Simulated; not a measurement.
Values are calculated unless marked as measured or tabulated.
Cf3+, 95 electrons, occupied as [Rn] 5f9.

Code: a radial shooting solver on a logarithmic mesh with Libxc functionals. Model: scalar-relativistic Kohn-Sham, r2SCAN, spin-polarised, spherical densities, finite nucleus; open shells are filled with parallel spins first (spin-orbit coupling, left out, can overturn this in heavy ions); meta-GGA in the generalised Kohn-Sham scheme; Fermi nuclear charge, rms radius 5.84 fm (estimated from 0.836 A^(1/3) + 0.57 fm).

Energy parts (eV):
total: -895674.25
kinetic: 1082789.04
electron-nucleus: -2291703.05
Hartree: 327644.24
exchange-correlation: -14404.49

Orbitals (lengths in bohr, moments of r in powers of bohr; r(90%) holds 90 % of the orbital's charge):
orbital,occ.,eigenvalue (eV),r(90%),<r>,<r^4>
1s down,1,-135661.9,0.0231,0.01240,1.390e-07
1s up,1,-135661.9,0.0231,0.01240,1.390e-07
2s down,1,-26062.91,0.0815,0.05198,0.00001841
2s up,1,-26062.90,0.0815,0.05198,0.00001841
2p up,3,-21145.64,0.0809,0.04935,0.00001796
2p down,3,-21145.63,0.0809,0.04935,0.00001796
3s up,1,-6750.372,0.197,0.1342,0.0006462
3s down,1,-6749.396,0.197,0.1342,0.0006461
3p up,3,-5401.249,0.210,0.1400,0.0008124
3p down,3,-5400.213,0.210,0.1400,0.0008122
3d up,5,-4338.610,0.198,0.1279,0.0006347
3d down,5,-4337.819,0.198,0.1279,0.0006345
4s up,1,-1812.252,0.412,0.2888,0.01261
4s down,1,-1811.811,0.413,0.2888,0.01262
4p up,3,-1371.316,0.452,0.3136,0.01809
4p down,3,-1371.053,0.452,0.3136,0.01809
4d up,5,-964.6196,0.479,0.3245,0.02238
4d down,5,-964.2767,0.479,0.3245,0.02236
4f up,7,-548.9623,0.485,0.3157,0.02345
4f down,7,-548.1754,0.485,0.3157,0.02338
5s up,1,-437.5700,0.834,0.5921,0.2139
5s down,1,-434.9163,0.831,0.5903,0.2114
5p up,3,-298.3878,0.949,0.6687,0.3574
5p down,3,-294.7067,0.946,0.6665,0.3534
5d up,5,-160.5651,1.12,0.7731,0.6905
5d down,5,-156.1786,1.12,0.7714,0.6898
6s up,1,-87.2156,1.83,1.287,4.871
6s down,1,-83.9141,1.85,1.304,5.174
6p up,3,-53.0932,2.27,1.582,11.50
6p down,3,-50.9819,2.31,1.609,12.38
5f up,7,-34.4574,1.75,1.109,4.301
5f down,2,-30.3586,1.82,1.140,5.143

The highest occupied level is 5f down at -30.359 eV. The density falls to 0.001 e/bohr^3 at r = 3.35 bohr.

Cost: the calculation behind this took 0.27 s on one thread (processor not recorded).
